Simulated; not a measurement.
Born–Oppenheimer molecular dynamics of CH$_{6}$ClNOSi (11 atoms, charge 0, multiplicity 1). It starts at the highest image of a converged band. Of that band: Neighbouring images differ by up to 2.3 eV, so the band resolves the path poorly. A vibrational analysis at the climbing image gives one clearly imaginary mode, 1031i cm⁻¹: a first-order saddle point.

The calculation used RKS B3LYP-D4/cc-pVDZ.

```yaml
ensemble: NVE (velocity Verlet)
time_step: 0.5 fs
steps_asked: 200
starting_velocities_drawn_for: 100 K
seed: 4597
```

First frame:

```xyz
11
Properties=species:S:1:pos:R:3
N -1.541 -0.076 -0.759
Si 0.184 -0.035 -1.023
C 1.135 0.565 0.520
O 0.793 -1.025 1.654
Cl 0.317 1.926 1.295
H -2.053 0.803 -0.769
H -2.067 -0.786 -1.260
H 0.633 -1.418 -1.347
H 0.646 0.920 -2.090
H 1.649 -0.344 1.386
H 0.369 -0.587 2.414
```

Task: How far do the bonds stretch over the last three quarters of this one trajectory? (Pairs bonded in most of those frames.)

Result: 
```json
{"bond": "N1–Si2", "mean (Å)": "1.741", "spread (Å)": "0.016", "shortest": "1.71", "longest": "1.77"}
{"bond": "N1–H6", "mean (Å)": "1.018", "spread (Å)": "0.009", "shortest": "1.00", "longest": "1.04"}
{"bond": "N1–H7", "mean (Å)": "1.019", "spread (Å)": "0.014", "shortest": "0.99", "longest": "1.04"}
{"bond": "Si2–C3", "mean (Å)": "1.949", "spread (Å)": "0.093", "shortest": "1.79", "longest": "2.12"}
{"bond": "Si2–H8", "mean (Å)": "1.498", "spread (Å)": "0.011", "shortest": "1.48", "longest": "1.52"}
{"bond": "Si2–H9", "mean (Å)": "1.510", "spread (Å)": "0.007", "shortest": "1.50", "longest": "1.53"}
{"bond": "C3–O4", "mean (Å)": "1.487", "spread (Å)": "0.157", "shortest": "1.19", "longest": "1.69"}
{"bond": "C3–Cl5", "mean (Å)": "1.858", "spread (Å)": "0.072", "shortest": "1.72", "longest": "1.97"}
{"bond": "C3–H10", "mean (Å)": "1.192", "spread (Å)": "0.142", "shortest": "0.91", "longest": "1.46"}
{"bond": "O4–H11", "mean (Å)": "0.981", "spread (Å)": "0.017", "shortest": "0.94", "longest": "1.02"}
```

Mean temperature of the second half: 1345 K. The conserved energy stayed within 1.6 meV per atom of its start (net change 0.042 meV per atom), so the integration is sound. The kinetic energy rose, since the run started high on the potential surface and went downhill. A run of 0.1 ps of so small a system gives no equilibrium averages. The orbitals stay closed-shell, which can raise the energy where a bond breaks towards radicals; this wasn't checked here.

Run time: 5.9 min on 2 threads of Intel(R) Xeon(R) 6975P-C (Granite Rapids), on a shared host, peak memory 0.27 GiB.
